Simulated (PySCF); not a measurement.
Zero-point energy (kcal/mol) of eight silicon and germanium compounds: PBE-D3(BJ) beside B3LYP-D3(BJ), computed with PySCF for isolated molecules in the bases named; differences from unrounded values. The eight are the first of their class met in an unordered collection, after screening for sound electronic states; none was chosen by its value. Each level has its own optimised geometry.

| molecule | basis | B3LYP-D3(BJ) |
|---|---|---|
| C4H9NSi, SMILES C#C[Si@H](C)NC | def2-SVP | 74.57 |
| Si(F)(OH)2(NH2) (FH4NO2Si), SMILES F[Si](N)(O)O | def2-SVP | 36.24 |
| C3H11FSi2, SMILES CC(C)[SiH2][SiH2]F | def2-SVP | 81.98 |
| C4H9NSi, SMILES C#CCC[SiH2]N | def2-SVP | 73.67 |
| Si(Br)(Me)(OH)2 (CH5BrO2Si), SMILES C[Si](O)(O)Br | def2-SVP | 41.63 |
| silylmethoxysilane (CH₈OSi₂), SMILES O([SiH3])C[SiH3] | def2-SVP | 51.29 |
| C3H6Cl2Si, SMILES C(=C\C)/[SiH](Cl)Cl | def2-SVP | 51.92 |
| methyl(methylsilylmethoxy)silane (C3H12OSi2), SMILES C[SiH2]CO[SiH2]C | def2-SVP | 87.42 |

Question: Estimate the PBE-D3(BJ) values and say how PBE-D3(BJ) differs from B3LYP-D3(BJ) over the set. (The exact figures need the calculation; the answer reports its results.)

Answer: 
```csv
molecule,PBE-D3(BJ),difference
"C4H9NSi, SMILES C#C[Si@H](C)NC",72.58,-2.00
"Si(F)(OH)2(NH2) (FH4NO2Si), SMILES F[Si](N)(O)O",35.33,-0.91
"C3H11FSi2, SMILES CC(C)[SiH2][SiH2]F",79.66,-2.32
"C4H9NSi, SMILES C#CCC[SiH2]N",71.70,-1.97
"Si(Br)(Me)(OH)2 (CH5BrO2Si), SMILES C[Si](O)(O)Br",40.56,-1.07
"silylmethoxysilane (CH₈OSi₂), SMILES O([SiH3])C[SiH3]",49.67,-1.62
"C3H6Cl2Si, SMILES C(=C\C)/[SiH](Cl)Cl",50.50,-1.42
"methyl(methylsilylmethoxy)silane (C3H12OSi2), SMILES C[SiH2]CO[SiH2]C",85.01,-2.41
```
PBE-D3(BJ) lies below B3LYP-D3(BJ) in 8 and above it in 0 of the eight; the mean signed difference is -1.72 and the largest -2.41 kcal/mol.
